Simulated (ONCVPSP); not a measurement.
**What one change does to a pseudopotential (Np (Z = 93), ONCV)**

```json
{
  "Element": "neptunium (Np)",
  "Generator": "ONCVPSP 4.0.1",
  "Type": "optimised norm-conserving Vanderbilt (ONCV)",
  "Functional": "PBE",
  "Relativity": "scalar-relativistic",
  "Frozen core": "[Rn]",
  "Valence charge": "7",
  "Reference configuration": "5f4 6d1 7s1.5 (charge +0.5)",
  "Partial waves": "7s: rc 3.30 bohr, ncon 3, nbas 7, qcut 2 1/bohr, 2 projectors, debl 0.7 Ha; p scattering state at 0.06 Ha: rc 3.50 bohr, ncon 4, nbas 9, qcut 2.3 1/bohr, 1 projector; 6d: rc 3.00 bohr, ncon 3, nbas 6, qcut 3 1/bohr, 2 projectors, debl 2.2 Ha; 5f: rc 1.80 bohr, ncon 4, nbas 8, qcut 10.2 1/bohr, 2 projectors, debl 1.5 Ha",
  "Local potential": "polynomial inside 1.80 bohr (lpopt 5, dvloc0 4 Ha)",
  "Core correction": "none"
}
```

In the p channel the program set the typed energies aside and used 0.050 Ha.

Change: fully relativistic.

Cutoffs: the cutoffs (Ha) at which the residual kinetic energy of the hardest occupied pseudo-wave falls to 1 and 0.1 mHa per electron; they do not see the model core or the augmentation charge, which bear on the density cutoff. Errors are all-electron minus pseudo energies relative to the spin-unpolarised reference configuration.

Question: Predict the effect on cutoff, ghosts and configuration errors.

Answer: The potential gets neither clearly harder nor softer (38 Ha and 43 Ha → 38 Ha and 43 Ha); the bound ghosts move from p, s to d, p, s; of the 4 tests that both files solve, the error grows in 1 and shrinks in 2 by more than 15 % and 0.3 meV (median size 77.8 → 80.5 meV).

```tsv
quantity	base	changed
cutoff, loose	38 Ha	38 Ha
cutoff, tight	43 Ha	43 Ha
loose cutoff by channel	s 1.8 Ha, d 4.6 Ha, f 38 Ha	s 1.8 Ha, d 5.0 Ha, f 38 Ha
bound ghosts	s, p	s, p3/2, p1/2, d3/2
GHOST(+) flags under 300 eV	d at 282.7 eV	none
error for 5f4 6d1 7s2, meV [ΔE -2.77 → -2.77 eV]	+3.8	+2.1
error for 5f4 6d1 7s1, meV [ΔE 4.05 eV]	+4.7	+6.7
error for 5f4 6d1 7s0, meV [ΔE 16.31 → 16.31 eV]	+151	+154
error for 5f5 6d1 7s0, meV [ΔE 4.55 → 4.73 eV]	-316	-260
s: phases at 3.34 bohr within 0.05 rad from the reference energy up to (Ha; the scan ends near 5)	1.4	1.4
```

 A true bound ghost makes a file unfit for plane-wave use even where its test errors are small: the radial tests pick states by their node count and pass the ghost by.

The phases are scanned on a grid, which can step over a narrow ghost, so a range of agreement may be shorter than given.

Cost: of two timed runs behind this, the shorter took 7.1 s of wall time and the longer 11 s, on one thread (processor not recorded).
